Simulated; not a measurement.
Input (CCSD(T)/def2-SVPD):

Input:
```yaml
crystal:
  periodic: [false, false, false]
  atoms:
    - {symbol: Tl, position_ang: [-0.00000000, -0.00000000, -1.13760339]}
    - {symbol: I, position_ang: [0.00000000, 0.00000000, 1.73860141]}
basis:
  gaussian:
    orbitals: def2-SVPD
magnetization: {spin_polarized: false}
correlation: {method: ccsd_t, electrons: outside_noble_gas}
output: {forces: true}
```

Output:

```
Functional definition: HF
integrals: 0.05 GiB planned
872 factors; integrals over basis functions are off by at most 1.4e-4 eV
mean field: 0.23 GiB planned
mean field evaluation 1: about -12741.1358 eV, gradient 1.2e1 eV
mean field evaluation 2: about -12741.1661 eV, gradient 1.2e1 eV
mean field evaluation 4: about -12741.9231 eV, gradient 8.9e-1 eV
mean field evaluation 8: about -12741.9310 eV, gradient 2.6e-1 eV
mean field evaluation 16: about -12741.7730 eV, gradient 6.7e0 eV
mean field -12741.93186289 eV, -468.2573591694 hartree, gradient 2.1e-6 eV, S^2 0.000000; 0 other end points of the search recorded, 0 dependent functions left out
18 core orbitals not correlated
reference -12741.93186289 eV, -468.2573591694 hartree; 5, 5 occupied and 44, 44 virtual orbitals, 872 factors
densities: 0.16 GiB planned
second order -3.66672187 eV of doubles, -0.00000000 eV of singles
coupled cluster: 0.12 GiB planned
cycle   1  -3.98572622 eV  change   -3.2e-1 eV  update   6.4e-2
cycle   2  -4.10453171 eV  change   -1.2e-1 eV  update   2.1e-2
cycle   3  -4.12841410 eV  change   -2.4e-2 eV  update   1.1e-2
cycle   4  -4.12700417 eV  change    1.4e-3 eV  update   3.0e-3
cycle   5  -4.12635161 eV  change    6.5e-4 eV  update   1.2e-3
cycle   6  -4.12633734 eV  change    1.4e-5 eV  update   4.3e-4
cycle   7  -4.12634196 eV  change   -4.6e-6 eV  update   1.3e-4
cycle   8  -4.12634999 eV  change   -8.0e-6 eV  update   4.4e-5
cycle   9  -4.12635201 eV  change   -2.0e-6 eV  update   1.4e-5
cycle  10  -4.12634967 eV  change    2.3e-6 eV  update   4.8e-6
perturbative correction -0.11804081 eV, -0.0043379197 hartree
the calculation of the forces begins
Total energy: -12746.17625336 eV, -468.4133376426 hartree
Atom 0 at    -0.000000    -0.000000    -1.137603 Å, force    -0.000000     0.000000    -0.332662 eV/Å
Atom 1 at     0.000000     0.000000     1.738601 Å, force     0.000000     0.000000     0.332662 eV/Å
Dipole moment:     0.000000    -0.000000    -0.986215 e Å
```
